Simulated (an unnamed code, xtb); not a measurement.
**C4H10B+: which of two isomers lies lower**

We compare X, `C[B+]CCC`, a singlet, with Y, `C[B+]C(C)C`, a singlet. Both are isolated ions in the gas phase, relaxed with PBE0-D3(BJ)/def2-SVP; the shapes shown needn't be the lowest conformers.

X (Å):

```xyz
15

C    -0.5629   -0.0936    0.4989
C    -0.8803    2.7854   -0.0987
C     0.7687   -0.7408    0.0200
C     1.9960   -0.1353    0.6763
B    -0.7158    1.3466    0.2075
H    -0.6861   -0.2014    1.5989
H    -1.4509   -0.5913    0.0515
H    -1.8853    3.1327    0.2075
H    -0.7623    2.9596   -1.1852
H    -0.1203    3.3806    0.4420
H     0.6922   -1.8131    0.2524
H     0.8286   -0.6672   -1.0765
H     1.9570   -0.2200    1.7731
H     2.9043   -0.6544    0.3397
H     2.1239    0.9310    0.4209
```

Y (Å):

```xyz
15

C    -1.4308   -0.2389    1.2624
C     0.7794   -0.2921   -0.7091
C     1.3855    1.1140   -0.9380
C     0.3790   -1.0198   -2.0154
B    -0.3313   -0.2600    0.2695
H    -1.0754    0.1856    2.2203
H    -2.2689    0.3798    0.8895
H    -1.8018   -1.2648    1.4464
H     1.5325   -0.9185   -0.1717
H     0.6784    1.7680   -1.4673
H     1.6921    1.6033   -0.0029
H     2.2802    1.0015   -1.5673
H     1.2787   -1.1200   -2.6397
H    -0.3629   -0.4385   -2.5805
H    -0.0195   -2.0282   -1.8362
```

Quicker runs give these differences E(Y) − E(X): GFN2-xTB +2.34 kcal/mol; HF/STO-3G +0.34 kcal/mol (at GFN2-xTB geometries); r2SCAN-D4/def2-SVP +1.08 kcal/mol (at GFN2-xTB geometries).

Task: Estimate E(Y) − E(X) at the level CCSD(T)/def2-SVP + ΔMP2/def2-TZVPP.

Result: Too close to call at this level: CCSD(T)/def2-SVP + ΔMP2/def2-TZVPP gives E(Y) − E(X) = +0.43 kcal/mol.

The same difference at several levels:

```tsv
level	geometry	E(Y) − E(X) (kcal/mol)	departure from the last row (kcal/mol)	job, with rough time for the two
GFN2-xTB	GFN2-xTB	+2.34	+1.91	optimisation
HF/STO-3G	GFN2-xTB	+0.34	−0.09	single point, 0.24 s
r2SCAN-D4/def2-SVP	GFN2-xTB	+1.08	+0.65	single point, 2 s
PBE0-D3(BJ)/def2-SVP	PBE0-D3(BJ)/def2-SVP	+1.00	+0.57	optimisation, 56 s
HF/def2-SVP	PBE0-D3(BJ)/def2-SVP	+1.15	+0.72	part of the CCSD(T) run
MP2/def2-SVP	PBE0-D3(BJ)/def2-SVP	+0.48	+0.04	part of the CCSD(T) run
CCSD(T)/def2-SVP	PBE0-D3(BJ)/def2-SVP	+0.57	+0.13	single point
CCSD(T)/def2-SVP + ΔMP2/def2-TZVPP	PBE0-D3(BJ)/def2-SVP	+0.43		single point, 20 s
```

As drawn, both hold the same kinds of bond in the same numbers. Structure X has 2 methyl groups, Y 3.

The largest departure from CCSD(T)/def2-SVP + ΔMP2/def2-TZVPP is that of GFN2-xTB, 1.91 kcal/mol. The last row adds to CCSD(T) the change of the MP2 difference between the two basis sets, here −0.13 kcal/mol.

With harmonic frequencies from PBE0-D3(BJ)/def2-SVP (ideal gas, rigid rotor, one conformer each, 298.15 K, 1 atm): on the last row, ΔE + ΔZPE = +0.41 kcal/mol. A mode under 50 cm⁻¹ makes harmonic enthalpies and free energies unreliable, so none is given.

The correlated steps freeze 5 core orbitals. Programs: unnamed code, xtb 6.7.1; the last row on 2 threads of Intel(R) Xeon(R) 6975P-C (Granite Rapids) on a shared host.
